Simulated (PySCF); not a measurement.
NMR parameters of SnHMe2Ph

SnHMe2Ph, C8H12Sn, point group C1.

Geometry:
```
atom   x (Å)   y (Å)   z (Å)
 Sn1   0.727   1.242   0.891
  H2   0.703   1.198   2.613
  C3   2.750   1.214   0.158
  H4   3.305   2.088   0.528
  H5   2.747   1.238  -0.941
  H6   3.262   0.299   0.489
  C7  -0.265   3.008   0.164
  H8   0.274   3.911   0.485
  H9  -1.295   3.051   0.546
 H10  -0.298   2.988  -0.935
 C11  -0.310  -0.505   0.190
 C12  -0.882  -1.418   1.085
 C13  -1.553  -2.551   0.623
 C14  -1.663  -2.788  -0.746
 C15  -1.098  -1.889  -1.651
 C16  -0.428  -0.758  -1.184
 H17  -0.806  -1.250   2.164
 H18  -1.993  -3.253   1.336
 H19  -2.188  -3.675  -1.110
 H20  -1.181  -2.069  -2.726
 H21   0.007  -0.067  -1.913
```

GIAO calculations in PySCF 2.14 on the PBE0-D3(BJ)/def2-SVP structure: isolated species, scalar relativity only through the core potential, equivalent atoms averaged; basis pcSseg-1 (def2-TZVP on Sn).

Question: Give the isotropic shieldings (ppm) with KT2, PBE0.

Answer: 
```
             atoms                         environment    KT2   PBE0
               C11            carbon bonded to 2 C, Sn   45.5   36.6
           C12/C16             carbon bonded to 2 C, H   52.4   42.8
               C14             carbon bonded to 2 C, H   59.5   50.1
           C13/C15             carbon bonded to 2 C, H   59.9   50.7
             C3/C7            carbon bonded to Sn, 3 H  189.6  192.2
           H17/H21  hydrogen on a carbon bonded to 2 C  23.83  23.63
               H19  hydrogen on a carbon bonded to 2 C  24.06  23.83
           H18/H20  hydrogen on a carbon bonded to 2 C  24.08  23.84
                H2      hydrogen on a Sn bonded to 3 C  26.01  26.22
H4/H5/H6/H8/H9/H10   hydrogen on a carbon bonded to Sn  30.87  31.01
HOMO–LUMO gap (eV)                                   –   4.89   6.74
```

Question: And the chemical shifts, against references computed in the same way?

Answer: 
```
             atoms  nucleus, reference    KT2   PBE0
               C11            13C, TMS  137.7  147.8
           C12/C16            13C, TMS  130.8  141.6
               C14            13C, TMS  123.7  134.3
           C13/C15            13C, TMS  123.3  133.7
             C3/C7            13C, TMS   -6.4   -7.8
           H17/H21             1H, TMS   7.34   7.64
               H19             1H, TMS   7.12   7.44
           H18/H20             1H, TMS   7.10   7.43
                H2             1H, TMS   5.17   5.05
H4/H5/H6/H8/H9/H10             1H, TMS   0.31   0.26
```

Question: Which part of the shielding of C11 depends on the functional?

Answer: Diamagnetic: KT2 261, PBE0 261 ppm; paramagnetic: KT2 -216, PBE0 -224 ppm. The diamagnetic part, set mainly by inner electrons, hardly moves; the paramagnetic part goes with low-lying magnetically allowed excitations and carries the spread.

Sn is described by an effective core potential, so it has no shielding of its own here; spin–orbit effects on the atoms bonded to it, which can be large, are absent, and the values of these neighbours are rough.

Wall-clock times with 21 atoms in the input: PBE0/pcSseg-1 Sn:def2-TZVP NMR shielding, 74 s; KT2/pcSseg-1 Sn:def2-TZVP NMR shielding, 88 s. They ran on one thread of Arm Neoverse V1. This isn't a like-for-like benchmark. The hosts were shared with other jobs, which can slow a run.
